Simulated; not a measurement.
Ti(OiPr)2Cl2 (C₆H₁₄Cl₂O₂Ti). Total charge 0; singlet. Geometry PBE-D4/def2-SVP, basis def2-TZVP.

Cartesian coordinates in Å:
```
Ti 1.167 -0.412 1.018
O 0.964 -1.051 -0.607
C 0.232 -1.852 -1.528
C -1.253 -1.832 -1.161
C 0.831 -3.258 -1.534
H 0.370 -1.385 -2.531
H -1.404 -2.275 -0.154
H -1.844 -2.417 -1.894
H -1.644 -0.794 -1.149
H 1.905 -3.223 -1.804
H 0.740 -3.712 -0.526
H 0.305 -3.904 -2.265
O -0.112 0.749 1.349
C -0.707 2.020 1.111
C -0.460 2.441 -0.339
C -0.154 3.015 2.130
H -1.803 1.889 1.275
H 0.629 2.553 -0.524
H -0.954 3.410 -0.553
H -0.858 1.685 -1.045
H -0.356 2.669 3.162
H 0.943 3.115 2.004
H -0.621 4.012 1.996
Cl 3.099 0.690 1.145
Cl 0.987 -2.132 2.424
```

```
run  HOMO (eV)  LUMO (eV)
  A      -7.24      -2.97
  B      -7.95      -2.52
  C     -10.63      -0.05
  D      -6.91      -2.98
  E     -11.86       1.85
  F      -8.35      -2.15
```

HSE06 is defined as in plane-wave codes, on full-range PBE exchange. Single mean-field runs in def2-TZVP are fitted with def2-universal-jkfit.

Task: The runs used HF, HSE06, PBE, PBE0, r2SCAN, ωB97M-V. Estimate which is which.

Result: A r2SCAN (0 % exact exchange); B HSE06 (range-separated); C ωB97M-V (range-separated); D PBE (0 % exact exchange); E HF (100 % exact exchange); F PBE0 (25 % exact exchange). Exact exchange lowers occupied and raises empty levels; among semilocal functionals meta-GGAs tend to open the gap a little, and such runs are hard to tell apart. The gap grows from 3.92 eV (PBE) to 13.71 eV (HF).

Cost: 6 timed runs behind this (inputs of 25 atoms) needed 3.6 to 7.5 s of wall time each (median 4.8 s), on one NVIDIA H100 GPU, with 2 threads of AMD EPYC 7R13. Of these: PBE-D4/def2-TZVP single point, 4.7 s; wB97M-V/def2-TZVP single point, 7.5 s. Each time covers all that its run computed. The hosts and some GPUs were shared, so the times are rough. The program was a development build.
